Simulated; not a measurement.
Molecular dynamics of CH₅BNO, charge +1

Input file:

```yaml
crystal:
  periodic: [false, false, false]
  atoms:
    - { symbol: B, position_ang: [-0.065936, 1.049455, -0.960715] }
    - { symbol: "N", position_ang: [0.626611, -0.225491, -0.632117] }
    - { symbol: C, position_ang: [0.448106, -1.017231, 0.406359] }
    - { symbol: O, position_ang: [-0.539928, -0.666106, 1.40665] }
    - { symbol: H, position_ang: [0.256423, 1.589964, -1.958776] }
    - { symbol: H, position_ang: [-0.893776, 1.4453, -0.207976] }
    - { symbol: H, position_ang: [1.345377, -0.570469, -1.273702] }
    - { symbol: H, position_ang: [0.02669, -1.660865, 1.62689] }
    - { symbol: H, position_ang: [-1.203557, 0.055436, 1.593396] }
total_charge: 1
basis:
  gaussian: { orbitals: "6-31G" }
hamiltonian:
  xc: r2scan
md:
  timestep: 0.5
  n_steps: 200
  ensemble: nve
  temperature: 100.0
  initial_velocities: maxwell_boltzmann
  seed: 6858
```

Command:

```bash
$ dft run input.yaml --threads 1 --pin off --max-ram 2048MiB --backend cpu --events-out ev --progress --plain --runs-dir out
```

It starts at the highest image of a converged band. Of that band: Neighbouring images differ by up to 1.4 eV, so the band resolves the path poorly. A vibrational analysis at the climbing image gives one clearly imaginary mode, 1778i cm⁻¹: a first-order saddle point.

Output, in part (one step line in 3, the closing report, with atoms numbered from 0; the dipole of an ion depends on the origin):

```
md step     0: t =     0.00 fs  T =   100.0 K  F+E_penalty+E_count = -5315.69032703 eV  E_kin = 0.090482 eV  conserved = -5315.59984503 eV  (23 SCF iters)
md step     3: t =     1.50 fs  T =    72.8 K  F+E_penalty+E_count = -5315.66514669 eV  E_kin = 0.065839 eV  conserved = -5315.59930764 eV  (26 SCF iters)
md step     6: t =     3.00 fs  T =    57.5 K  F+E_penalty+E_count = -5315.65113902 eV  E_kin = 0.051996 eV  conserved = -5315.59914314 eV  (23 SCF iters)
md step     9: t =     4.50 fs  T =    75.3 K  F+E_penalty+E_count = -5315.66775921 eV  E_kin = 0.068129 eV  conserved = -5315.59962985 eV  (26 SCF iters)
md step    12: t =     6.00 fs  T =    74.8 K  F+E_penalty+E_count = -5315.66686441 eV  E_kin = 0.067725 eV  conserved = -5315.59913943 eV  (28 SCF iters)
md step    15: t =     7.50 fs  T =   114.0 K  F+E_penalty+E_count = -5315.70184121 eV  E_kin = 0.103163 eV  conserved = -5315.59867810 eV  (29 SCF iters)
md step    18: t =     9.00 fs  T =   260.1 K  F+E_penalty+E_count = -5315.83409964 eV  E_kin = 0.235346 eV  conserved = -5315.59875367 eV  (29 SCF iters)
md step    21: t =    10.50 fs  T =   515.7 K  F+E_penalty+E_count = -5316.06554848 eV  E_kin = 0.466616 eV  conserved = -5315.59893253 eV  (28 SCF iters)
md step    24: t =    12.00 fs  T =   864.2 K  F+E_penalty+E_count = -5316.38194174 eV  E_kin = 0.781958 eV  conserved = -5315.59998360 eV  (23 SCF iters)
md step    27: t =    13.50 fs  T =  1180.6 K  F+E_penalty+E_count = -5316.67020878 eV  E_kin = 1.068208 eV  conserved = -5315.60200038 eV  (25 SCF iters)
md step    30: t =    15.00 fs  T =  1221.9 K  F+E_penalty+E_count = -5316.70804143 eV  E_kin = 1.105631 eV  conserved = -5315.60241006 eV  (27 SCF iters)
md step    33: t =    16.50 fs  T =   971.1 K  F+E_penalty+E_count = -5316.47862543 eV  E_kin = 0.878666 eV  conserved = -5315.59995977 eV  (28 SCF iters)
md step    36: t =    18.00 fs  T =   762.4 K  F+E_penalty+E_count = -5316.28817764 eV  E_kin = 0.689803 eV  conserved = -5315.59837466 eV  (25 SCF iters)
md step    39: t =    19.50 fs  T =   821.6 K  F+E_penalty+E_count = -5316.34279862 eV  E_kin = 0.743420 eV  conserved = -5315.59937887 eV  (26 SCF iters)
md step    42: t =    21.00 fs  T =  1004.5 K  F+E_penalty+E_count = -5316.51040690 eV  E_kin = 0.908924 eV  conserved = -5315.60148263 eV  (27 SCF iters)
md step    45: t =    22.50 fs  T =  1059.8 K  F+E_penalty+E_count = -5316.55955494 eV  E_kin = 0.958884 eV  conserved = -5315.60067053 eV  (26 SCF iters)
md step    48: t =    24.00 fs  T =  1025.9 K  F+E_penalty+E_count = -5316.53020648 eV  E_kin = 0.928263 eV  conserved = -5315.60194392 eV  (28 SCF iters)
md step    51: t =    25.50 fs  T =   784.8 K  F+E_penalty+E_count = -5316.31092823 eV  E_kin = 0.710125 eV  conserved = -5315.60080313 eV  (29 SCF iters)
md step    54: t =    27.00 fs  T =   456.3 K  F+E_penalty+E_count = -5316.01128204 eV  E_kin = 0.412834 eV  conserved = -5315.59844771 eV  (28 SCF iters)
md step    57: t =    28.50 fs  T =   343.2 K  F+E_penalty+E_count = -5315.90959672 eV  E_kin = 0.310578 eV  conserved = -5315.59901833 eV  (28 SCF iters)
md step    60: t =    30.00 fs  T =   377.9 K  F+E_penalty+E_count = -5315.94263092 eV  E_kin = 0.341927 eV  conserved = -5315.60070402 eV  (28 SCF iters)
md step    63: t =    31.50 fs  T =   412.9 K  F+E_penalty+E_count = -5315.97169448 eV  E_kin = 0.373568 eV  conserved = -5315.59812617 eV  (28 SCF iters)
md step    66: t =    33.00 fs  T =   676.5 K  F+E_penalty+E_count = -5316.21359945 eV  E_kin = 0.612112 eV  conserved = -5315.60148764 eV  (28 SCF iters)
md step    69: t =    34.50 fs  T =   819.7 K  F+E_penalty+E_count = -5316.34393808 eV  E_kin = 0.741660 eV  conserved = -5315.60227828 eV  (28 SCF iters)
md step    72: t =    36.00 fs  T =   692.2 K  F+E_penalty+E_count = -5316.22623505 eV  E_kin = 0.626295 eV  conserved = -5315.59994009 eV  (27 SCF iters)
md step    75: t =    37.50 fs  T =   592.6 K  F+E_penalty+E_count = -5316.13616968 eV  E_kin = 0.536196 eV  conserved = -5315.59997375 eV  (27 SCF iters)
md step    78: t =    39.00 fs  T =   536.7 K  F+E_penalty+E_count = -5316.08670624 eV  E_kin = 0.485587 eV  conserved = -5315.60111921 eV  (26 SCF iters)
md step    81: t =    40.50 fs  T =   447.7 K  F+E_penalty+E_count = -5316.00308961 eV  E_kin = 0.405048 eV  conserved = -5315.59804128 eV  (27 SCF iters)
md step    84: t =    42.00 fs  T =   648.3 K  F+E_penalty+E_count = -5316.18690699 eV  E_kin = 0.586571 eV  conserved = -5315.60033609 eV  (27 SCF iters)
md step    87: t =    43.50 fs  T =   893.2 K  F+E_penalty+E_count = -5316.41094340 eV  E_kin = 0.808227 eV  conserved = -5315.60271673 eV  (27 SCF iters)
md step    90: t =    45.00 fs  T =   869.0 K  F+E_penalty+E_count = -5316.38673772 eV  E_kin = 0.786324 eV  conserved = -5315.60041330 eV  (27 SCF iters)
md step    93: t =    46.50 fs  T =   842.0 K  F+E_penalty+E_count = -5316.36135504 eV  E_kin = 0.761822 eV  conserved = -5315.59953266 eV  (26 SCF iters)
md step    96: t =    48.00 fs  T =   916.4 K  F+E_penalty+E_count = -5316.43121514 eV  E_kin = 0.829204 eV  conserved = -5315.60201065 eV  (27 SCF iters)
md step    99: t =    49.50 fs  T =   787.0 K  F+E_penalty+E_count = -5316.31378641 eV  E_kin = 0.712106 eV  conserved = -5315.60168076 eV  (27 SCF iters)
md step   102: t =    51.00 fs  T =   591.7 K  F+E_penalty+E_count = -5316.13308761 eV  E_kin = 0.535412 eV  conserved = -5315.59767563 eV  (26 SCF iters)
md step   105: t =    52.50 fs  T =   737.1 K  F+E_penalty+E_count = -5316.26847241 eV  E_kin = 0.666929 eV  conserved = -5315.60154322 eV  (26 SCF iters)
md step   108: t =    54.00 fs  T =   807.7 K  F+E_penalty+E_count = -5316.33207906 eV  E_kin = 0.730849 eV  conserved = -5315.60122963 eV  (27 SCF iters)
md step   111: t =    55.50 fs  T =   769.4 K  F+E_penalty+E_count = -5316.29580308 eV  E_kin = 0.696189 eV  conserved = -5315.59961363 eV  (27 SCF iters)
md step   114: t =    57.00 fs  T =   815.5 K  F+E_penalty+E_count = -5316.33852502 eV  E_kin = 0.737920 eV  conserved = -5315.60060510 eV  (28 SCF iters)
md step   117: t =    58.50 fs  T =   809.7 K  F+E_penalty+E_count = -5316.33552047 eV  E_kin = 0.732675 eV  conserved = -5315.60284498 eV  (29 SCF iters)
md step   120: t =    60.00 fs  T =   524.5 K  F+E_penalty+E_count = -5316.07426947 eV  E_kin = 0.474589 eV  conserved = -5315.59968006 eV  (28 SCF iters)
md step   123: t =    61.50 fs  T =   344.5 K  F+E_penalty+E_count = -5315.91002552 eV  E_kin = 0.311691 eV  conserved = -5315.59833482 eV  (28 SCF iters)
md step   126: t =    63.00 fs  T =   465.6 K  F+E_penalty+E_count = -5316.02198233 eV  E_kin = 0.421262 eV  conserved = -5315.60072015 eV  (28 SCF iters)
md step   129: t =    64.50 fs  T =   596.0 K  F+E_penalty+E_count = -5316.13995856 eV  E_kin = 0.539271 eV  conserved = -5315.60068777 eV  (28 SCF iters)
md step   132: t =    66.00 fs  T =   689.9 K  F+E_penalty+E_count = -5316.22449491 eV  E_kin = 0.624209 eV  conserved = -5315.60028609 eV  (28 SCF iters)
md step   135: t =    67.50 fs  T =   775.8 K  F+E_penalty+E_count = -5316.30306529 eV  E_kin = 0.701956 eV  conserved = -5315.60110959 eV  (28 SCF iters)
md step   138: t =    69.00 fs  T =   780.0 K  F+E_penalty+E_count = -5316.30579371 eV  E_kin = 0.705779 eV  conserved = -5315.60001455 eV  (29 SCF iters)
md step   141: t =    70.50 fs  T =   797.5 K  F+E_penalty+E_count = -5316.32267531 eV  E_kin = 0.721609 eV  conserved = -5315.60106679 eV  (27 SCF iters)
md step   144: t =    72.00 fs  T =   758.3 K  F+E_penalty+E_count = -5316.28561155 eV  E_kin = 0.686096 eV  conserved = -5315.59951568 eV  (29 SCF iters)
md step   147: t =    73.50 fs  T =   829.3 K  F+E_penalty+E_count = -5316.34976488 eV  E_kin = 0.750352 eV  conserved = -5315.59941287 eV  (28 SCF iters)
md step   150: t =    75.00 fs  T =  1029.7 K  F+E_penalty+E_count = -5316.53283567 eV  E_kin = 0.931655 eV  conserved = -5315.60118059 eV  (26 SCF iters)
md step   153: t =    76.50 fs  T =  1121.5 K  F+E_penalty+E_count = -5316.61560716 eV  E_kin = 1.014770 eV  conserved = -5315.60083714 eV  (27 SCF iters)
md step   156: t =    78.00 fs  T =  1125.7 K  F+E_penalty+E_count = -5316.61870397 eV  E_kin = 1.018527 eV  conserved = -5315.60017661 eV  (27 SCF iters)
md step   159: t =    79.50 fs  T =  1106.5 K  F+E_penalty+E_count = -5316.60284066 eV  E_kin = 1.001206 eV  conserved = -5315.60163508 eV  (29 SCF iters)
md step   162: t =    81.00 fs  T =   897.8 K  F+E_penalty+E_count = -5316.41434141 eV  E_kin = 0.812343 eV  conserved = -5315.60199874 eV  (28 SCF iters)
md step   165: t =    82.50 fs  T =   562.6 K  F+E_penalty+E_count = -5316.10633137 eV  E_kin = 0.509094 eV  conserved = -5315.59723775 eV  (28 SCF iters)
md step   168: t =    84.00 fs  T =   618.0 K  F+E_penalty+E_count = -5316.15961312 eV  E_kin = 0.559175 eV  conserved = -5315.60043777 eV  (27 SCF iters)
md step   171: t =    85.50 fs  T =   748.3 K  F+E_penalty+E_count = -5316.27909429 eV  E_kin = 0.677079 eV  conserved = -5315.60201553 eV  (26 SCF iters)
md step   174: t =    87.00 fs  T =   685.6 K  F+E_penalty+E_count = -5316.22051881 eV  E_kin = 0.620325 eV  conserved = -5315.60019424 eV  (28 SCF iters)
md step   177: t =    88.50 fs  T =   626.5 K  F+E_penalty+E_count = -5316.16720857 eV  E_kin = 0.566885 eV  conserved = -5315.60032342 eV  (28 SCF iters)
md step   180: t =    90.00 fs  T =   554.3 K  F+E_penalty+E_count = -5316.10379737 eV  E_kin = 0.501539 eV  conserved = -5315.60225804 eV  (27 SCF iters)
md step   183: t =    91.50 fs  T =   283.5 K  F+E_penalty+E_count = -5315.85570478 eV  E_kin = 0.256482 eV  conserved = -5315.59922258 eV  (28 SCF iters)
md step   186: t =    93.00 fs  T =   243.1 K  F+E_penalty+E_count = -5315.81840823 eV  E_kin = 0.219993 eV  conserved = -5315.59841517 eV  (27 SCF iters)
md step   189: t =    94.50 fs  T =   502.3 K  F+E_penalty+E_count = -5316.05655510 eV  E_kin = 0.454516 eV  conserved = -5315.60203872 eV  (27 SCF iters)
md step   192: t =    96.00 fs  T =   652.0 K  F+E_penalty+E_count = -5316.18921186 eV  E_kin = 0.589912 eV  conserved = -5315.59929947 eV  (27 SCF iters)
md step   195: t =    97.50 fs  T =   907.4 K  F+E_penalty+E_count = -5316.42221606 eV  E_kin = 0.821067 eV  conserved = -5315.60114884 eV  (28 SCF iters)
md step   198: t =    99.00 fs  T =  1094.5 K  F+E_penalty+E_count = -5316.59218737 eV  E_kin = 0.990359 eV  conserved = -5315.60182823 eV  (28 SCF iters)
md step   200: t =   100.00 fs  T =  1104.8 K  F+E_penalty+E_count = -5316.60158032 eV  E_kin = 0.999661 eV  conserved = -5315.60191942 eV  (25 SCF iters)
Total energy: -5316.60158633 eV, -195.3815045756 hartree
Atom 0 at    -0.070276     1.089634    -0.944860 Å, force    -0.566559     0.793461    -0.549256 eV/Å
Atom 1 at     0.557577    -0.190998    -0.584403 Å, force     0.039840    -0.711978     0.186429 eV/Å
Atom 2 at     0.570597    -1.147479     0.375552 Å, force    -0.002699     0.873176    -0.383742 eV/Å
Atom 3 at    -0.523999    -0.686980     1.370145 Å, force    -1.022958     0.389236     2.484808 eV/Å
Atom 4 at     0.322787     1.569643    -1.969397 Å, force     0.037115    -0.187919     0.328659 eV/Å
Atom 5 at    -0.960043     1.661451    -0.393876 Å, force     0.113858    -0.405060     0.483447 eV/Å
Atom 6 at     1.202603    -0.425927    -1.329584 Å, force     0.583630    -0.571281    -0.086108 eV/Å
Atom 7 at    -0.522368    -0.995319     2.358968 Å, force     0.368165     0.031457    -2.193358 eV/Å
Atom 8 at    -1.218384     0.022633     1.227158 Å, force     0.449607    -0.211091    -0.270879 eV/Å
Dipole moment:    -0.363310     0.163559     0.472461 e Å
```

The run went to its last step. The conserved energy stayed within 0.35 meV per atom of its start (net change -0.23 meV per atom), so the integration is sound. The kinetic energy rose, since the run started high on the potential surface and went downhill. A run of 0.1 ps of so small a system gives no equilibrium averages. The orbitals stay closed-shell, which can raise the energy where a bond breaks towards radicals; this wasn't checked here. Limits of this set-up: no polarisation functions.

Between its relaxed ends the band would form O4–H8 and break C3–H8. These pairs go: O4–H8 1.17 → 1.04 Å, C3–H8 1.44 → 2.27 Å. In the last frame they stand as after the step (other bonds may differ from the relaxed reactants and products). It ends as one piece, CH5BNO (total charge +1). Pairs count as bonded within 1.25 times the sum of covalent radii (0.12 Å more for H–H).

Last frame:

```xyz
9
Properties=species:S:1:pos:R:3
B -0.070 1.090 -0.945
N 0.558 -0.191 -0.584
C 0.571 -1.147 0.376
O -0.524 -0.687 1.370
H 0.323 1.570 -1.969
H -0.960 1.661 -0.394
H 1.203 -0.426 -1.330
H -0.522 -0.995 2.359
H -1.218 0.023 1.227
```

Run time: 3.7 min on 1 thread of AMD EPYC 9R45 96-Core Processor (Zen 5), with other jobs on the host, peak memory 0.13 GiB.
